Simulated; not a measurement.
Cost against result

Saddle point of CH₄BF₂N, singlet (CH₄BF₂N ([CH3][NH][B]([F])[F]) → CH₃BFN ([CH3][N][B][F]) + HF; bonds formed: F2–H5; bonds broken: B1–F2, N3–H5), PBE0-D4/def2-TZVP structure:

| atom | x (Å) | y (Å) | z (Å) |
| --- | --- | --- | --- |
| B1 | -0.8030 | -0.7979 | 0.6266 |
| F2 | -1.5239 | -1.6388 | -0.9166 |
| N3 | -0.0415 | -0.0496 | -0.0943 |
| C4 | 0.9447 | 0.9799 | -0.0359 |
| H5 | -0.8247 | -0.9231 | -1.1036 |
| F6 | -1.4064 | -1.3656 | 1.6203 |
| H7 | 1.1860 | 1.2714 | 0.9900 |
| H8 | 1.8693 | 0.6522 | -0.5193 |
| H9 | 0.5996 | 1.8714 | -0.5672 |

Barriers are electronic and count from the start structure reached by relaxing down the imaginary mode.

Basis: as named in each row; cores frozen in the correlated methods. B3LYP uses VWN-RPA correlation. Extrapolation: Hartree–Fock as exp(−7.88 √X), correlation as X^−2.97.

Times are rough, for one single point on 4 threads of a shared host (Intel Xeon).

The estimate by CCSD(T) at an estimated basis limit (MP2 extrapolated from triple and quadruple zeta, plus CCSD(T) − MP2 in triple zeta) is 3.628 eV.

```json
{"method": "HF", "basis": "STO-3G", "time (s)": "under 1", "barrier (eV)": "4.957", "method less estimate": "1.329"}
{"method": "PBE-D4", "basis": "STO-3G", "time (s)": "under 1", "barrier (eV)": "3.435", "method less estimate": "-0.192"}
{"method": "SPW92", "basis": "def2-SVP", "time (s)": "under 1", "barrier (eV)": "3.311", "method less estimate": "-0.317"}
{"method": "PBE-D4", "basis": "def2-SVP", "time (s)": "1", "barrier (eV)": "3.306", "method less estimate": "-0.322"}
{"method": "B3LYP-D4", "basis": "6-31G", "time (s)": "1", "barrier (eV)": "3.606", "method less estimate": "-0.022"}
{"method": "PBE0-D4", "basis": "def2-SVP", "time (s)": "1", "barrier (eV)": "3.575", "method less estimate": "-0.053"}
{"method": "SPW92", "basis": "def2-TZVPP", "time (s)": "1", "barrier (eV)": "3.280", "method less estimate": "-0.348"}
{"method": "PBE-D4", "basis": "def2-TZVPP", "time (s)": "2", "barrier (eV)": "3.282", "method less estimate": "-0.346"}
{"method": "BLYP-D4", "basis": "def2-TZVPP", "time (s)": "2", "barrier (eV)": "3.293", "method less estimate": "-0.334"}
{"method": "BHLYP-D4", "basis": "def2-TZVPP", "time (s)": "3", "barrier (eV)": "3.833", "method less estimate": "0.205"}
{"method": "r2SCAN-D4", "basis": "def2-TZVPP", "time (s)": "3", "barrier (eV)": "3.533", "method less estimate": "-0.095"}
{"method": "PBE0-D4", "basis": "def2-TZVPP", "time (s)": "3", "barrier (eV)": "3.559", "method less estimate": "-0.068"}
{"method": "B3LYP-D4", "basis": "def2-TZVPP", "time (s)": "4", "barrier (eV)": "3.523", "method less estimate": "-0.105"}
{"method": "CAM-B3LYP-D4", "basis": "def2-TZVPP", "time (s)": "4", "barrier (eV)": "3.622", "method less estimate": "-0.006"}
{"method": "wB97M-V", "basis": "def2-SVP", "time (s)": "4", "barrier (eV)": "3.579", "method less estimate": "-0.049"}
{"method": "r2SCAN0-D4", "basis": "def2-TZVPP", "time (s)": "4", "barrier (eV)": "3.704", "method less estimate": "0.076"}
{"method": "RPA on PBE", "basis": "def2-TZVPP", "time (s)": "6", "barrier (eV)": "3.596", "method less estimate": "-0.031"}
{"method": "CCSD(T)", "basis": "def2-SVP", "time (s)": "6", "barrier (eV)": "3.677", "method less estimate": "0.049"}
{"method": "B2PLYP", "basis": "def2-TZVPP", "time (s)": "6", "barrier (eV)": "3.566", "method less estimate": "-0.062"}
{"method": "B97M-V", "basis": "def2-TZVPP", "time (s)": "6", "barrier (eV)": "3.654", "method less estimate": "0.027"}
{"method": "PBE-QIDH", "basis": "def2-TZVPP", "time (s)": "6", "barrier (eV)": "3.700", "method less estimate": "0.072"}
{"method": "wB97X-V", "basis": "def2-TZVPP", "time (s)": "7", "barrier (eV)": "3.648", "method less estimate": "0.021"}
{"method": "wB97M-V", "basis": "def2-TZVPP", "time (s)": "8", "barrier (eV)": "3.568", "method less estimate": "-0.060"}
{"method": "MP2", "basis": "def2-QZVPP", "time (s)": "31", "barrier (eV)": "3.558", "method less estimate": "-0.070"}
{"method": "CCSD(T)", "basis": "def2-TZVPP", "time (s)": "93", "barrier (eV)": "3.651", "method less estimate": "0.023"}
```

All methods are single points on the PBE0-D4 structures.

No T1 diagnostic of these runs exceeds 0.014.

Labels in which every atom is bracketed show which atoms are joined, not bond orders.
